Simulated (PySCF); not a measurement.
Precursor series Mo Cl-NH2. All species are isolated molecules in the gas phase. One relaxed conformer stands for each flexible species; it need not be the lowest.

The charge on the central atom (Mulliken) from two functionals at the same geometries (TPSS-D3(BJ)/def2-SVP), both in PySCF: PBE-D3(BJ)/def2-TZVP and TPSSh-D3(BJ)/def2-TZVP. 

```csv
species,TPSSh-D3(BJ)/def2-TZVP (e)
0 of 6 Cl replaced by NH2 ([Mo(Cl)6]),0.78
1 of 6 Cl replaced by NH2 ([Mo(Cl)5(NH2)]),0.81
2 of 6 Cl replaced by NH2 ([Mo(Cl)4(NH2)2]),0.89
3 of 6 Cl replaced by NH2 ([Mo(Cl)3(NH2)3]),0.98
4 of 6 Cl replaced by NH2 ([Mo(Cl)2(NH2)4]),1.11
5 of 6 Cl replaced by NH2 ([Mo(Cl)(NH2)5]),1.31
```

What does PBE-D3(BJ)/def2-TZVP give for each?


- 0 of 6 Cl replaced by NH2 ([Mo(Cl)6]): 0.69
- 1 of 6 Cl replaced by NH2 ([Mo(Cl)5(NH2)]): 0.75
- 2 of 6 Cl replaced by NH2 ([Mo(Cl)4(NH2)2]): 0.85
- 3 of 6 Cl replaced by NH2 ([Mo(Cl)3(NH2)3]): 0.97
- 4 of 6 Cl replaced by NH2 ([Mo(Cl)2(NH2)4]): 1.12
- 5 of 6 Cl replaced by NH2 ([Mo(Cl)(NH2)5]): 1.34
Over these rows, drawn at random from the members with no instability flagged (it was tested for open shells, ions and some series alone), PBE minus TPSSh-D3(BJ): mean -0.03 e, from -0.09 e to +0.03 e.
